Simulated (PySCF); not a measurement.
## Correlation energy of Zn (zinc, neutral)

[Ar] 3d10 4s1 4p1, high-spin 3P determinant (an excited configuration). Computed with PySCF 2.14 in aug-cc-pVDZ-DK (7s6p4d2f, 59 functions), with the spin-free X2C one-electron Hamiltonian (Gaussian nucleus). Frozen: [Ar]; 12 electrons correlated.

```csv
level,correlation energy (mhartree)
CCSD,-385.39
(T),-9.19
CCSD(T),-394.58
```

Diagnostics: T1 = 0.015, D1 = 0.0425, largest double amplitude 0.026.

Cost of the coupled-cluster step: of the order of 15 core-seconds, for 12 correlated electrons.
